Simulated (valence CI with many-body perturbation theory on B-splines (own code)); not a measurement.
# E1 transitions of Es68+

Calculated by configuration interaction combined with many-body perturbation theory (CI+MBPT): three valence electrons over a frozen Dirac-Fock core [Ar] 3d10, a basis of 11 s, 11 p, 10 d, 8 f, 5 g, 2 h functions for each j, with the one-electron correlation potential Σ1, the two-electron term Σ2, the three-electron term Σ3, Breit, model QED; selected CI, second order for the rest, scaled by the run's own slope (own B-spline code, finite nucleus).

The last digits are not significant, and no measured levels were compared; by estimate large intervals hold to a few tenths of a per cent, small ones and those within an open d or f shell to about a per cent.

Lines 101 to 150 of 576 in falling wavelength, among levels below 153.91 Ry, chosen from the strongest by gf and those to the six lowest levels. Wavelengths and rates use the calculated energies. Electric multipoles are in the length gauge, E1 and E2 with the static RPA response of the core. Weak lines are less certain than strong ones. Lines between different terms over intervals too small for the method are left out, as are lines whose strength nearly cancels. Where a level lies close to another of its J and parity, the split of strength between their lines is uncertain. The highest levels of a list are the least certain.

Levels are named by their leading jj configuration (3d3/2^4 stands for four electrons in 3d with j = 3/2), which in mixed levels can hold well under half, so a name can repeat and another be missing. Letters in brackets count levels of one name in rising energy.

```
λ vac (Å)                          Upper                          Lower   A (s⁻¹)  log gf  Branch %
    42.51  (4p1/2 4p3/2 4f7/2) J=5/2 [a]  (4p1/2 4p3/2 4d5/2) J=3/2 [a]  4.25e+11   -0.16       7.4
    42.47     (4s 4d3/2 4f7/2) J=7/2 [a]     (4s 4d3/2 4d5/2) J=5/2 [a]  3.21e+11   -0.16       3.7
    42.41     (4s 4d3/2 4f7/2) J=9/2 [b]     (4s 4d3/2 4d5/2) J=7/2 [b]  3.27e+11   -0.05       3.7
    42.24     (4s 4p3/2 4f7/2) J=9/2 [b]     (4s 4p3/2 4d5/2) J=7/2 [b]  3.79e+11    0.01       4.6
    42.01     (4s 4d3/2 4f7/2) J=9/2 [a]     (4s 4d3/2 4d5/2) J=7/2 [a]  3.15e+11   -0.08       3.3
    41.95         (4s 4p3/2 4f7/2) J=3/2     (4s 4p3/2 4d5/2) J=3/2 [a]  2.69e+11   -0.55      21.8
    41.93    (4s 4d5/2 4f7/2) J=11/2 [b]             (4s 4d5/2^2) J=9/2  1.11e+12    0.54      52.4
    41.73     (4s 4p3/2 4f7/2) J=5/2 [a]     (4s 4p3/2 4d5/2) J=5/2 [a]  1.94e+11   -0.52       9.0
    41.63     (4p1/2 4p3/2 4f7/2) J=11/2      (4p1/2 4p3/2 4d5/2) J=9/2  4.61e+11    0.16      10.8
    41.60        (4s 4d3/2 4f7/2) J=11/2         (4s 4d3/2 4d5/2) J=9/2  2.98e+11   -0.03       3.2
    41.46  (4p1/2 4p3/2 4f7/2) J=9/2 [a]  (4p1/2 4p3/2 4d5/2) J=7/2 [a]  5.87e+11    0.18       9.2
    41.42  (4p1/2 4p3/2 4f7/2) J=9/2 [b]      (4p1/2 4p3/2 4d5/2) J=9/2  1.45e+11   -0.43       3.6
    41.11        (4s 4p3/2 4f7/2) J=11/2         (4s 4p3/2 4d5/2) J=9/2  5.76e+11    0.24      99.9
    41.01  (4p1/2 4p3/2 4f7/2) J=5/2 [b]  (4p1/2 4p3/2 4d5/2) J=5/2 [a]  2.03e+11   -0.51       3.3
    40.89  (4p1/2 4p3/2 4f7/2) J=7/2 [b]  (4p1/2 4p3/2 4d5/2) J=7/2 [a]  1.29e+11   -0.59       1.8
    40.85      (4p1/2 4p3/2 4f7/2) J=3/2  (4p1/2 4p3/2 4d5/2) J=3/2 [a]  2.05e+11   -0.69       4.6
    40.84             (4s^2 4p3/2) J=3/2             (4s 4p1/2^2) J=1/2  8.19e+08   -3.09      59.3
    40.58     (4s 4p3/2 4f7/2) J=9/2 [b]     (4s 4p3/2 4d5/2) J=7/2 [a]  2.08e+11   -0.29       2.5
    40.27     (4s 4p3/2 4f7/2) J=9/2 [a]         (4s 4p3/2 4d5/2) J=9/2  1.94e+11   -0.33      11.3
    39.66     (4s 4d5/2 4f5/2) J=9/2 [b]     (4s 4p3/2 4f7/2) J=7/2 [b]  1.10e+11   -0.59       4.4
    39.00     (4s 4p1/2 4d5/2) J=5/2 [a]     (4s 4p1/2 4p3/2) J=3/2 [b]  1.30e+10   -1.75       1.1
    38.58     (4s 4d3/2 4d5/2) J=7/2 [b]     (4s 4p3/2 4d3/2) J=5/2 [b]  1.60e+11   -0.54       1.6
    38.53         (4s 4d5/2 4f7/2) J=5/2     (4s 4p3/2 4f7/2) J=5/2 [b]  3.63e+11   -0.31      19.9
    38.51        (4s 4d5/2 4f5/2) J=11/2     (4s 4p3/2 4f7/2) J=9/2 [a]  2.86e+11   -0.12      12.8
    38.46     (4s 4p3/2 4d5/2) J=3/2 [a]             (4s 4p3/2^2) J=3/2  4.22e+11   -0.43      18.5
    38.32             (4s 4d5/2^2) J=5/2     (4s 4p3/2 4d5/2) J=3/2 [b]  5.14e+11   -0.17      17.3
    38.26     (4s 4d5/2 4f7/2) J=7/2 [a]     (4s 4p3/2 4f7/2) J=7/2 [b]  3.87e+11   -0.17      23.5
    38.24    (4s 4d5/2 4f7/2) J=11/2 [a]     (4s 4p3/2 4f7/2) J=9/2 [b]  8.06e+11    0.33      63.1
    37.95  (4p1/2 4d3/2 4d5/2) J=7/2 [a]      (4p1/2 4p3/2 4d3/2) J=7/2  2.07e+11   -0.45      15.4
    37.74          (4p1/2 4d5/2^2) J=3/2      (4p1/2 4p3/2 4d5/2) J=1/2  6.44e+11   -0.26      26.2
    37.71     (4s 4d3/2 4d5/2) J=5/2 [b]     (4s 4p3/2 4d3/2) J=5/2 [b]  3.10e+11   -0.40       3.0
    37.71     (4s 4d5/2 4f5/2) J=9/2 [b]     (4s 4p3/2 4f5/2) J=7/2 [b]  1.15e+12    0.39      46.1
    37.70             (4s 4d5/2^2) J=3/2     (4s 4p3/2 4d5/2) J=5/2 [b]  3.08e+11   -0.58      10.5
    37.64      (4p1/2 4d3/2 4d5/2) J=9/2      (4p1/2 4p3/2 4d3/2) J=7/2  1.85e+11   -0.40      16.5
    37.63             (4s 4d5/2^2) J=9/2     (4s 4p3/2 4d5/2) J=7/2 [b]  7.99e+11    0.23      26.5
    37.61     (4s 4d5/2 4f5/2) J=5/2 [b]     (4s 4p3/2 4f5/2) J=3/2 [b]  4.47e+11   -0.25      19.1
    37.60          (4p1/2 4d5/2^2) J=5/2  (4p1/2 4p3/2 4d5/2) J=3/2 [b]  6.41e+11   -0.09      26.2
    37.57             (4s 4d5/2^2) J=7/2     (4s 4p3/2 4d5/2) J=5/2 [b]  2.03e+12    0.54      57.6
    37.50         (4s 4d5/2 4f7/2) J=9/2     (4s 4p3/2 4f5/2) J=7/2 [b]  3.94e+11   -0.08      23.1
    37.42  (4p1/2 4d3/2 4d5/2) J=5/2 [b]  (4p1/2 4p3/2 4d3/2) J=5/2 [b]  2.30e+11   -0.54       2.6
    37.39          (4p1/2 4d5/2^2) J=7/2  (4p1/2 4p3/2 4d5/2) J=7/2 [b]  1.23e+11   -0.69       3.9
    37.38    (4s 4d5/2 4f7/2) J=11/2 [b]     (4s 4p3/2 4f7/2) J=9/2 [b]  1.36e+11   -0.47       6.4
    37.36     (4s 4d3/2 4d5/2) J=7/2 [a]         (4s 4p3/2 4d3/2) J=7/2  1.81e+11   -0.52       2.9
    37.35          (4p1/2 4d5/2^2) J=7/2  (4p1/2 4p3/2 4d5/2) J=5/2 [b]  1.99e+12    0.52      63.3
    37.32     (4s 4d5/2 4f5/2) J=3/2 [b]     (4s 4p3/2 4f5/2) J=3/2 [b]  4.09e+11   -0.47      17.3
    37.30          (4p1/2 4d5/2^2) J=9/2  (4p1/2 4p3/2 4d5/2) J=7/2 [b]  1.70e+12    0.55      69.2
    37.26     (4s 4d5/2 4f5/2) J=7/2 [b]     (4s 4p3/2 4f5/2) J=5/2 [b]  8.72e+11    0.16      34.7
    37.16             (4s 4d5/2^2) J=3/2     (4s 4p3/2 4d5/2) J=3/2 [b]  5.75e+11   -0.32      19.5
    37.10     (4s 4d5/2 4f5/2) J=9/2 [b]     (4s 4p3/2 4f7/2) J=9/2 [a]  1.53e+11   -0.50       6.1
    37.05  (4p1/2 4p3/2 4d5/2) J=3/2 [a]          (4p1/2 4p3/2^2) J=3/2  5.83e+11   -0.32       9.4
```

Q: How does gf follow from A for the line at 37.16 Å?

A: gf = 1.4992 × (2J+1)_upper × A / σ², with σ = 2690887 cm⁻¹ and 2J+1 = 4: gf = 0.476.

Timing: the calculation behind this took 75 s of wall time on one thread of Arm Neoverse V2. The host was shared with other jobs.
